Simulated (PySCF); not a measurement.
# Field gradients at the hydrogen positions

Compound: InH2(iPr), C3H9In.
Z-matrix (Å and degrees, PBE0-D3(BJ)/def2-SVP geometry), rows numbered from 1:
```
In
H   1  1.7410
H   1  1.7451  2  119.00
C   1  2.1955  2  123.01  3  -179.07
C   4  1.5242  1  111.20  2  -125.74
C   4  1.5257  1  109.89  2   110.11
H   4  1.1030  1  106.26  2    -7.29
H   5  1.1022  4  112.67  1    60.97
H   5  1.1032  4  111.88  1   -60.07
H   5  1.1064  4  111.01  1  -179.16
H   6  1.1064  4  110.98  1   179.90
H   6  1.1025  4  112.68  1   -60.36
H   6  1.1034  4  112.00  1    60.94
```

Level: PBE0/pcSseg-1 (def2-TZVP on In) (PySCF, non-relativistic but for the core potentials past Kr); Q(2H) = 0.00286 b; rigid geometry, the same for H and D, with no vibrational averaging.

Question: Rank these positions by the coupling χzz of a deuteron there, largest first.
A. H8 (hydrogen on carbon)
B. H10 (hydrogen on carbon)
C. H2 (hydrogen on indium)

Answer: A (196 kHz), B (191 kHz), C (59 kHz).

Question: What are Vzz, η and χzz (234.96 MHz × Q × Vzz) at all hydrogens?

Answer: 
```json
{"atom": "H2", "bonded to": "In1", "bond length (Å)": "1.741", "Vzz (au)": "0.0883", "η": "0.11", "χzz (kHz)": "59"}
{"atom": "H3", "bonded to": "In1", "bond length (Å)": "1.745", "Vzz (au)": "0.0874", "η": "0.11", "χzz (kHz)": "59"}
{"atom": "H7", "bonded to": "C4", "bond length (Å)": "1.103", "Vzz (au)": "0.2896", "η": "0.06", "χzz (kHz)": "195"}
{"atom": "H8", "bonded to": "C5", "bond length (Å)": "1.102", "Vzz (au)": "0.2916", "η": "0.02", "χzz (kHz)": "196"}
{"atom": "H9", "bonded to": "C5", "bond length (Å)": "1.103", "Vzz (au)": "0.2872", "η": "0.02", "χzz (kHz)": "193"}
{"atom": "H10", "bonded to": "C5", "bond length (Å)": "1.106", "Vzz (au)": "0.2837", "η": "0.02", "χzz (kHz)": "191"}
{"atom": "H11", "bonded to": "C6", "bond length (Å)": "1.106", "Vzz (au)": "0.2837", "η": "0.02", "χzz (kHz)": "191"}
{"atom": "H12", "bonded to": "C6", "bond length (Å)": "1.102", "Vzz (au)": "0.2908", "η": "0.02", "χzz (kHz)": "195"}
{"atom": "H13", "bonded to": "C6", "bond length (Å)": "1.103", "Vzz (au)": "0.2869", "η": "0.02", "χzz (kHz)": "193"}
```

Question: Average by the element that carries the hydrogen.

Answer: on In: 59 kHz over 2 positions, mean bond length 1.743 Å; on C: 193 kHz over 7 positions, mean bond length 1.104 Å.

Question: A static deuteron (I = 1) shows a doublet split by (3/2)χ, (3/4)χ(1 + η) and (3/4)χ(1 − η) with the field along z, y and x of the gradient. What are these for H9?

Answer: With |χ| = 193.0 kHz and η = 0.017: 290, 147 and 142 kHz, to first order and without motion.

The structure is a single PBE0-D3(BJ)/def2-SVP conformer in the gas phase; no vibrational or solvent corrections. Atoms past krypton carry effective core potentials; spin–orbit coupling is left out. The small basis limits the accuracy of the gradients.

Run time: the PBE0/pcSseg-1 In:def2-TZVP NMR shielding run behind this (13 atoms in its input) took 8.7 s (wall time) on one thread (processor not recorded).
